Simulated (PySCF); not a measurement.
**C2H10FGeNSi**

C2H10FGeNSi is a small molecule, neutral, singlet. The structure, one conformer, was relaxed in the gas phase by PBE0-D3(BJ)/def2-SVP. No frequency run checks that it is a minimum.

SMILES: C[C](F)([GeH3])N[SiH3]

```xyz
16

C    -0.223   -0.476    0.248
N     0.470    0.700    0.625
Si    2.122    1.122    0.213
C     0.170   -0.948   -1.135
Ge   -2.184   -0.196    0.440
F     0.080   -1.534    1.133
H     0.133    1.103    1.494
H     3.132    0.063    0.526
H     2.417    2.338    1.027
H     2.243    1.448   -1.239
H     1.250   -1.174   -1.165
H    -0.363   -1.875   -1.389
H    -0.055   -0.185   -1.893
H    -2.423    0.409    1.837
H    -2.933   -1.534    0.314
H    -2.685    0.786   -0.635
```
(Å; atoms numbered from 1)

Shieldings: GIAO PBE0/pcSseg-1. Shifts are against computed references at the same level: C TMS (σ 184.4 ppm), H TMS (σ 31.27 ppm), Si TMS (σ 352.0 ppm). Core levels by delta-SCF with SCAN, pcX-2 on the ionised atom and pcseg-1 elsewhere, spin-free X2C (2p3/2 is the spin-free 2p value less a third of a first-order spin-orbit splitting); from the vacuum level, for chosen atoms.

(1) Give the NMR and core-level values of the distinct atoms.

(2) Which of C1, C4 holds its core electrons tightest, and by how much against the loosest?

(3) By CAM-B3LYP/def2-SVPD (TDDFT singlets, Tamm-Dancoff triplets, ionisation by delta-SCF), where does absorption start, and what does vertical ionisation take?

Results:

(1) 
```tsv
atoms	bonded to	σ (ppm)	δ (ppm)	core level (eV)
C1	1 C + 1 F + 1 Ge + 1 N	84.0	100.4	1s 293.16
N2	1 C + 1 Si + 1 H	204.2	-	1s 404.81
Si3	1 N + 3 H	414.1	-62.1	2p3/2 107.13
C4	1 C + 3 H	158.1	26.3	1s 290.98
Ge5	1 C + 3 H	1527.8	-	-
F6	1 C	292.1	-	1s 691.40
H7	1 N	29.64	1.63	-
H8 H9 H10	1 Si	26.65	4.61	-
H11 H12 H13	1 C	29.54	1.73	-
H14 H15 H16	1 Ge	27.28	3.98	-
```

Values are those of this one static structure, with the three H of a rotating XH3 group averaged; atoms that internal rotation interchanges would show their mean in an NMR spectrum.

(2) C1 (bonded to 1 C + 1 F + 1 Ge + 1 N), by 2.18 eV over C4 (bonded to 1 C + 3 H).

(3) The lowest singlet lies at 6.56 eV (f 0.006), the strongest of the first 6 at 7.70 eV (f 0.102), the lowest triplet at 6.29 eV; vertical ionisation takes 9.46 eV.

Shieldings and excitations lack spin-orbit coupling, which matters at and next to atoms heavier than Zn.

Run times: 3 timed runs behind this (inputs of 16 atoms) needed 24 to 89 s of wall time each, on one thread of AMD EPYC 9R45. Of these: PBE0/pcSseg-1 NMR shielding, 24 s; TDDFT CAM-B3LYP/def2-SVPD, 89 s. Each time covers all that its run computed. The hosts were shared with other jobs.
